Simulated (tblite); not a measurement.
Species: C₆H₈NO (doublet state).
Cartesian coordinates in Å at the GFN2-xTB level; atoms count from 1:
```xyz
16
C6H8NO angstrom
C      2.911   -0.602   -0.641
C      2.017   -0.919    0.119
C      1.059   -1.316    1.009
C     -0.174   -0.632    1.365
O     -0.660   -0.820    2.477
N     -0.754    0.223    0.473
C     -0.335    0.419   -0.889
C     -1.873    1.020    0.911
H      3.670   -0.316   -1.306
H      1.312   -2.130    1.675
H      0.394    1.232   -0.974
H     -1.210    0.677   -1.489
H      0.106   -0.489   -1.294
H     -2.757    0.807    0.305
H     -1.635    2.084    0.831
H     -2.080    0.770    1.950
```

Level: GFN2-xTB in tblite, geometry and Hessian alike; calculated harmonic values, unscaled, isolated species. This tight-binding method is rough: wavenumbers can miss measured ones by several per cent, in bad cases by 10 to 20. One conformer, not necessarily the lowest. Open shells enter through the occupations alone, without spin polarisation, and single modes of such species can be off by tens of per cent.

Harmonic wavenumbers (cm⁻¹): 44.2, 107.8, 127.3, 146.3, 175.8, 206.8, 284.5, 335.0, 360.8, 400.9, 473.5, 527.0, 559.4, 581.5, 674.6, 707.9, 760.8, 1004.2, 1051.0, 1090.1, 1092.4, 1114.9, 1178.0, 1271.5, 1326.5, 1355.2, 1391.2, 1423.4, 1462.4, 1469.4, 1478.0, 1487.0, 1610.2, 2116.5, 2934.3, 2953.1, 2972.8, 2992.8, 3033.1, 3037.5, 3066.6, 3390.6.

A = 3468, B = 1600, C = 1141 MHz; mass 110.061 u (most abundant isotopes); point group C1, symmetry number 1; spin multiplicity 2.

Problem. Zero-point energy?

Solution. ½Σν̃ = 26888 cm⁻¹ = 76.88 kcal/mol.

Problem. Entropy at 200 K, 1 bar (ideal gas, RRHO, classical rotation)?

Solution. Translation 38.05, rotation 27.13, vibration 17.73, spin (R ln 2) 1.38: S = 84.3 cal/(mol K).

Problem. And Cp and H(200 K) − H(0)?

Solution. Cp = 27.71 cal/(mol K), of which vibrations give 19.77 (their classical limit is 42 R = 83.5); H(200 K) − H(0) = 3.58 kcal/mol without the zero-point energy, 1.99 from vibrations.

Problem. What must be added to the electronic energy to get the Gibbs energy at 200 K and 1 bar?

Solution. ZPE + [H(200 K) − H(0)] − T·S = 76.88 + 3.58 − 16.86 = 63.60 kcal/mol.

Problem. Blend soft modes into free rotors: weight 1/[1 + (100 cm⁻¹/ν̃)⁴] for the oscillator and the rest for a rotor with moment μB/(μ + B), μ = h/(8π²ν), B = 10⁻⁴⁴ kg m². What vibrational entropy results?

Solution. 16.78 cal/(mol K) in place of 17.73, which changes −T·S at 200 K by +0.19 kcal/mol.

Problem. How do the functions run with temperature in this model?

Solution. 
```json
{"T (K)": "50", "S (cal/(mol K))": "58.1", "Cp (cal/(mol K))": "12.5", "H − H(0) (kcal/mol)": "0.48", "G − H(0) (kcal/mol)": "-2.42", "ln q(vib)": "0.43"}
{"T (K)": "100", "S (cal/(mol K))": "68.6", "Cp (cal/(mol K))": "18.3", "H − H(0) (kcal/mol)": "1.26", "G − H(0) (kcal/mol)": "-5.60", "ln q(vib)": "1.47"}
{"T (K)": "298.15", "S (cal/(mol K))": "96.8", "Cp (cal/(mol K))": "35.6", "H − H(0) (kcal/mol)": "6.69", "G − H(0) (kcal/mol)": "-22.18", "ln q(vib)": "6.36"}
{"T (K)": "373.15", "S (cal/(mol K))": "105.4", "Cp (cal/(mol K))": "41.2", "H − H(0) (kcal/mol)": "9.57", "G − H(0) (kcal/mol)": "-29.78", "ln q(vib)": "8.17"}
{"T (K)": "500", "S (cal/(mol K))": "118.7", "Cp (cal/(mol K))": "49.5", "H − H(0) (kcal/mol)": "15.34", "G − H(0) (kcal/mol)": "-44.01", "ln q(vib)": "11.13"}
{"T (K)": "750", "S (cal/(mol K))": "141.2", "Cp (cal/(mol K))": "61.4", "H − H(0) (kcal/mol)": "29.32", "G − H(0) (kcal/mol)": "-76.58", "ln q(vib)": "16.61"}
{"T (K)": "1000", "S (cal/(mol K))": "160.0", "Cp (cal/(mol K))": "69.4", "H − H(0) (kcal/mol)": "45.74", "G − H(0) (kcal/mol)": "-114.30", "ln q(vib)": "21.59"}
```

q(vib) and H(0) count from the zero-point level.

Hindered rotation and anharmonicity are outside this model. Other conformers, if any are populated, would add a mixing term that is left out. The structure is chiral; the term R ln 2 for an equal mix with its mirror image is left out.

Timing: the GFN2-xTB harmonic vibrations run behind this (16 atoms in its input) took 1.4 s of wall time on one thread of Intel Xeon at 2.5 GHz. The host was shared with other jobs, which can slow a run.
